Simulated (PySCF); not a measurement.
**Ionisation energy of Ra⁸⁵⁺ by level of theory**

Ra⁸⁵⁺ [He] 2s1 (2S) → Ra⁸⁶⁺ 1s2 (1S), as a difference of total energies. Computed with PySCF 2.14 in an even-tempered Gaussian basis (18 s from 73 bohr⁻², ratio 2.2; 8 p from 110 bohr⁻², ratio 2.4; 5 d from 330 bohr⁻², ratio 2.4; 5 f from 500 bohr⁻², ratio 2.4; 4 g from 750 bohr⁻², ratio 2.4), with the spin-free X2C one-electron Hamiltonian (Gaussian nucleus). Correlated levels: nothing frozen; virtual orbitals above 40 to 60 times the deepest correlated orbital energy dropped. The calculations carry no spin-orbit coupling.

| method | ionisation energy (eV) |
| --- | --- |
| UHF | 29529.4 |
| LDA | 29511.4 |
| PBE | 29540.9 |
| PBE0 | 29538.1 |
| r2SCAN | 29525.3 |
| B2PLYP | 29535.2 |
| M06-L | 29519.3 |
| MP2 (all electrons) | 29529.7 |
| SCS-MP2 (all electrons) | 29529.7 |

For this ion Breit and QED terms and the two-electron picture change, all absent here, outweigh the differences among the correlated methods.

For comparison: 29479.8 ± 0.5 eV (theoretical estimate listed by NIST; NIST Atomic Spectra Database, ionization energies).
